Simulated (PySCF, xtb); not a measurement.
N-methylbut-3-yn-1-amine (C₅H₉N), SMILES C#CCCNC. The values are those of a single conformer.

Harmonic wavenumbers (cm⁻¹) from GFN2-xTB run with xtb at its own minimum, in rising order: 76, 110, 118, 237, 272, 302, 404, 460, 641, 664, 806, 831, 990, 998, 1028, 1073, 1101, 1144, 1173, 1204, 1260, 1273, 1349, 1406, 1422, 1451, 1489, 1496, 1501, 2297, 2797, 2849, 2938, 2954, 2970, 3001, 3022, 3340, 3399.

### Question
What does PySCF with B3LYP-D3(BJ)/def2-SVP give at its own minimum? (The exact figures need the calculation; the answer reports its results.)

### Answer
95, 118, 125, 249, 290, 365, 410, 520, 689, 701, 772, 795, 965, 1002, 1040, 1059, 1136, 1162, 1200, 1242, 1299, 1303, 1397, 1443, 1449, 1464, 1477, 1502, 1505, 2231, 2922, 2928, 3017, 3053, 3053, 3074, 3108, 3472, 3511. Paired by order, the mean absolute difference is 43 cm⁻¹ and the zero-point energies are 79.8 and 81.7 kcal/mol.
